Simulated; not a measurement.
Reactions of AlH$_{3}$O, SMILES `[OH][AlH2]`.

Isolated molecules relaxed with PBE0-D4/def2-TZVP; ΔE leaves out vibrations. CCSD(T)/CBS is the MP2 limit (def2-TZVPP, def2-QZVPP) plus CCSD(T) − MP2 in def2-TZVPP, frozen cores. This one scheme is used for every species. def2 core potentials past Kr. For In, Se outer-core shells are correlated without core-valence functions, which leaves a few kJ/mol of doubt a bond. Scalar relativity is left out up to krypton. Each species was taken in one conformer, which may not be the lowest. Close contacts that the SMILES don't draw, and that count in the energies: Al···S 2.51 Å in `N=CS[CH2][AlH2]`.

Question: Order these by ΔE at CCSD(T)/CBS, lowest first. (Best estimate.)
A. `[OH][AlH2]` + `COC(N)[SiH3]` → `[AlH2][SiH3]` + `COC(N)O`
B. `[OH][AlH2]` + `[InH2][CH]1C[SiH2]1` → `[AlH2][CH]1C[SiH2]1` + `[OH][InH2]`
C. `[OH][AlH2]` + `C[SiH](O)O[SiH3]` → `C[SiH]([AlH2])O[SiH3]` + hydrogen peroxide
D. `[OH][AlH2]` + `N=CSCO` → `N=CS[CH2][AlH2]` + hydrogen peroxide
E. `[OH][AlH2]` + `C=C[SiH2]S` → `C=C[SiH2][S][AlH2]` + H₂O
F. `[OH][AlH2]` + `C=CS` → `C=[C]([AlH2])S` + H₂O
G. `[OH][AlH2]` + `N[SiH]([SiH3])[SeH]` → `[NH2][AlH2]` + `O[SiH]([SiH3])[SeH]`
H. `[OH][AlH2]` + `OCCBF` → `FBC[CH2][AlH2]` + hydrogen peroxide

Answer: G (-0.5 kcal/mol), E (+2.5 kcal/mol), B (+17.6 kcal/mol), F (+28.6 kcal/mol), A (+34.3 kcal/mol), D (+94.4 kcal/mol), H (+100.7 kcal/mol), C (+148.2 kcal/mol).

Largest T1 diagnostic: 0.017, for `[OH][InH2]`.

Wall-clock times of runs on species here (3 to 14 atoms): PBE0-D4/def2-TZVPP single point (22 runs), 0.2 to 6 s each on 2 to 4 threads, plus one NVIDIA H100 GPU for one of the runs; CCSD(T)/def2-TZVPP single point (22 runs), 0.3 s to 13 min each on 2 to 4 threads, plus one NVIDIA H100 GPU for one of the runs. They ran on various AMD EPYC, Arm Neoverse and Intel Xeon processors (where recorded). Some hosts and some GPUs were shared, so the times are rough. The program was a development build.
